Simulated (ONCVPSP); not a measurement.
**neptunium: ONCV pseudisation with PBE, scalar-relativistic reference atom.**

| Property | Result |
| --- | --- |
| Element | Np (Z = 93) |
| Generator | ONCVPSP 4.0.1 |
| Type | optimised norm-conserving Vanderbilt (ONCV) |
| Functional | PBE |
| Relativity | scalar-relativistic |
| Frozen core | [Xe] 4f14 5d10 |
| Valence charge | 15 |
| Reference configuration | 5f4 6s2 6p6 6d1.5 7s1.5 |
| Partial waves | 6s+7s: rc 2.05 bohr, ncon 3, nbas 6, qcut 5.3 1/bohr, 2 projectors; 6p: rc 2.00 bohr, ncon 4, nbas 9, qcut 3.6 1/bohr, 1 projector; 6d: rc 2.65 bohr, ncon 4, nbas 9, qcut 3.8 1/bohr, 3 projectors, debl 2 Ha; 5f: rc 1.30 bohr, ncon 3, nbas 6, qcut 9.2 1/bohr, 2 projectors, debl 3.4 Ha |
| Local potential | polynomial inside 1.20 bohr (lpopt 5, dvloc0 1 Ha) |
| Core correction | Teter function, fcfact 5.25, rcfact 1.15 |

* Cutoffs needed: 50 Ha and 117 Ha (the cutoffs (Ha) at which the residual kinetic energy of the hardest occupied pseudo-wave falls to 1 and 0.1 mHa per electron)
* Ghost test: ghosts flagged at negative energy: s at -174.9 eV, p at -69.9 eV; GHOST(+) flagged for d at 165.9 eV; a true bound ghost makes a file unfit for plane-wave use
* Largest excitation error: -121 meV (all-electron minus pseudo) for 5f5 6s2 6p6 6d0 7s1, out of 4 test configurations
* rms error of d²Exc/dni dnj: 4.85 mHa without and 2.09 mHa with the model core

Time and hardware: the ONCVPSP run behind this took 7.3 s of wall time on one thread (processor not recorded).
